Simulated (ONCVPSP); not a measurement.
## Plane-wave convergence, ONCV potential for Ho

- Element: Ho (Z = 67)
- Generator: ONCVPSP 4.0.1
- Type: optimised norm-conserving Vanderbilt (ONCV)
- Functional: PBEsol
- Relativity: scalar-relativistic
- Frozen core: [Kr] 4d10
- Valence charge: 21
- Reference configuration: 4f11 5s2 5p6 6s2
- Partial waves: 5s+6s: rc 2.06 bohr, ncon 4, nbas 7, qcut 5.2 1/bohr, 2 projectors; 5p: rc 2.22 bohr, ncon 4, nbas 7, qcut 7.6 1/bohr, 1 projector; d scattering state at 0.38 Ha: rc 2.02 bohr, ncon 4, nbas 8, qcut 4.9 1/bohr, 2 projectors, debl 0.4 Ha; 4f: rc 1.16 bohr, ncon 5, nbas 9, qcut 14 1/bohr, 2 projectors, debl 0.5 Ha
- Local potential: polynomial inside 0.86 bohr (lpopt 5, dvloc0 0 Ha)
- Core correction: polynomial model core, fcfact 0.4

In the d channel the program set the typed energies aside and used 0.050, 0.450 Ha.

**Question.** For each optimised wave give the share of its norm inside rc, the residual kinetic energy above qcut (Ha) and the cutoffs (Ha) for errors of 10, 1, 0.1 and 0.01 mHa per electron.

**Answer.**

| wave | norm inside rc | residual KE | 10 mHa | 1 mHa | 0.1 mHa | 0.01 mHa |
| --- | --- | --- | --- | --- | --- | --- |
| 5s | 0.950 | 4.8e-05 | 7.1 | 10.5 | 13.0 | 27.1 |
| 6s | 0.051 | 4.0e-05 | 2.8 | 9.4 | 12.4 | 21.6 |
| 5p | 0.894 | 2.7e-08 | 5.8 | 13.2 | 18.1 | 21.5 |
| d projector 1 | 0.445 | 5.1e-05 | 6.8 | 9.3 | 11.5 | 18.3 |
| d projector 2 | 0.188 | 3.9e-05 | 6.5 | 9.1 | 11.2 | 14.6 |
| 4f | 0.803 | 7.2e-04 | 84.4 | 96.1 | 239.2 | not reached |
| f projector 2 | 0.015 | 1.9e-05 | 61.1 | 78.2 | 90.3 | 103.4 |

The occupied waves need 96 Ha and 239 Ha for 1 and 0.1 mHa. Note: ghosts flagged at negative energy: s at -240.4 eV, p at -76.3 eV; no localised positive-energy state flagged. A true bound ghost makes a file unfit for plane-wave use. Tests left out (the all-electron energies of this program are off by 10 to 40 meV for near-neutral 4f atoms).

Timing: the ONCVPSP run behind this took 7.3 s of wall time on one thread (processor not recorded).
